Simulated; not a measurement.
All-electron atom: Es LXXVIII in [Ar] 3d4.

Calculated with a radial shooting solver on a logarithmic mesh with Libxc functionals: Dirac Kohn-Sham, BLYP, spin-unpolarised, spherical densities, finite nucleus; open shells fill j = l - 1/2 first; Fermi nuclear charge, rms radius 5.85 fm (estimated from 0.836 A^(1/3) + 0.57 fm).

Energy parts (hartree):
total: -27058.5322
kinetic: 36181.8386
electron-nucleus: -65834.1888
Hartree: 2902.1539
exchange-correlation: -308.3359

Orbitals (lengths in bohr, moments of r in powers of bohr; <r^-3> diverges for s and p1/2):
| orbital | occ. | eigenvalue (hartree) | <r^4> | <r^2> | <r^-3> |
|---|---|---|---|---|---|
| 1s1/2 | 2 | -5329.429 | 1.313e-07 | 0.0002115 | - |
| 2s1/2 | 2 | -1208.953 | 0.00001669 | 0.003043 | - |
| 2p1/2 | 2 | -1179.746 | 9.254e-06 | 0.002053 | - |
| 2p3/2 | 4 | -973.6259 | 0.00001975 | 0.003178 | 46920 |
| 3s1/2 | 2 | -460.8671 | 0.0005084 | 0.01841 | - |
| 3p1/2 | 2 | -448.8751 | 0.0004144 | 0.01622 | - |
| 3p3/2 | 4 | -395.4367 | 0.0006857 | 0.02116 | 13470 |
| 3d3/2 | 4 | -378.8674 | 0.0003981 | 0.01534 | 2451 |
| 3d5/2 | 0 | -368.0092 | 0.0004574 | 0.01660 | 1806 |

The highest occupied level is 3d3/2 at -10309.5 eV. The electron density at the nucleus is 1.11e+07 e/bohr^3. The density falls to 0.001 e/bohr^3 at r = 0.45 bohr. For comparison, the ionisation energy in NIST's Atomic Spectra Database is 10400 eV (theoretical). In exact Kohn-Sham theory the highest level is minus the ionisation energy, but local and semilocal functionals leave it too shallow, through self-interaction and a potential that decays too fast; potentials with the right tail come closer.

Beside tabulated values, note that spin-unpolarised runs miss the spin-polarisation part of the exchange energy of open shells.

Time and hardware: the calculation behind this took 0.06 s (wall time) on one thread (processor not recorded).
